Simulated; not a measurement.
Reactions of `C=[CH][GeH2][SiH3]`.

Program: an electronic-structure code. Geometries: PBE0-D4/def2-TZVP. ΔE: electronic, gas phase. CCSD(T)/CBS is the MP2 limit (def2-TZVPP, def2-QZVPP) plus CCSD(T) − MP2 in def2-TZVPP, frozen cores. This one scheme is used for every species, atoms too. DFT in def2-TZVPP. No spin–orbit coupling; open shells (•) take unrestricted orbitals. Spin–orbit coupling would lower the free atoms: a little for C, Si; clearly for Ge. Bonds to Ge are less sure, by a few kJ/mol each and by 10 to 20 or more in all where they break to atoms, as the def2 sets lack core-valence functions. Scalar relativity is left out up to krypton. One conformer a species, not always the lowest.

```
                                                                                                         reaction  CCSD(T)/CBS(def2) (kJ/mol)
                                                                   `C=[CH][GeH2][SiH3]` → 2 C• + Ge• + 8 H• + Si•                        4015
`C=[CH][GeH2][SiH3]` + `[GeH3][SiH2][GeH2][SiH2][GeH3]` → `[SiH3][GeH2][SiH2][GeH2][SiH2][GeH3]` + `C=[CH][GeH3]`                          -9
                                                                    `C=[CH][GeH2][SiH3]` → `C1[CH2][GeH2][SiH2]1`                         -37
                                                                     `C=[CH][GeH2][SiH3]` → `C[CH]1[SiH2][GeH2]1`                           ?
                                     `C=[CH][GeH2][SiH3]` + `OCN[SiH2]F` → `F[SiH2]NC[SiH3]` + `C=[CH][GeH2][OH]`                         -46
                                                        `C=[CH][GeH2][SiH3]` + `CF` → `C=[CH][GeH2][CH2]F` + SiH₄                          45
                                           `C=[CH][GeH2][SiH3]` + `O=CC[SiH3]` → `[SiH3][GeH2][SiH3]` + `C=CCC=O`                           ?
                                                    `C=[CH][GeH2][SiH3]` + `CNCF` → `FCNC[SiH3]` + `C=[CH][GeH3]`                          32
                                    `C=[CH][GeH2][SiH3]` + `O[Si](O)(O)S` → `[OH][GeH2][SiH3]` + `C=C[Si](O)(O)S`                          83
                       `C=[CH][GeH2][SiH3]` + `[NH2][Al]([NH2])[F]` → `[NH2][Al]([F])[NH][SiH3]` + `C=[CH][GeH3]`                           ?
```

Problem. Fill in the missing values. (An estimate is asked.)

Solution. The calculation gave: `C=[CH][GeH2][SiH3]` → `C[CH]1[SiH2][GeH2]1`: +28.6 kJ/mol; `C=[CH][GeH2][SiH3]` + `O=CC[SiH3]` → `[SiH3][GeH2][SiH3]` + `C=CCC=O`: -6.6 kJ/mol; `C=[CH][GeH2][SiH3]` + `[NH2][Al]([NH2])[F]` → `[NH2][Al]([F])[NH][SiH3]` + `C=[CH][GeH3]`: -39.0 kJ/mol.

Largest T1 diagnostic: 0.014, for `O=CC[SiH3]`.

Wall-clock times of runs on species here (5 to 20 atoms): PBE0-D4/def2-TZVPP single point (22 runs), 0.45 to 4.2 s each on 2 to 6 threads, plus one NVIDIA H100 GPU for 3 of the runs; PBE0-D4/def2-TZVP relaxation (22 runs), 2 to 92 s each on 2 to 6 threads, plus one NVIDIA H100 GPU for 3 of the runs; MP2/def2-QZVPP single point (19 runs), 3.2 to 32 s each on 2 to 6 threads, plus one NVIDIA H100 GPU for 3 of the runs; PBE0-D4/def2-TZVP vibrational analysis (11 runs), 7.5 s to 6.8 min each on 2 to 4 threads. They ran on various AMD EPYC, Arm Neoverse and Intel Xeon processors (where recorded). Some hosts and some GPUs were shared, and the program was a development build.
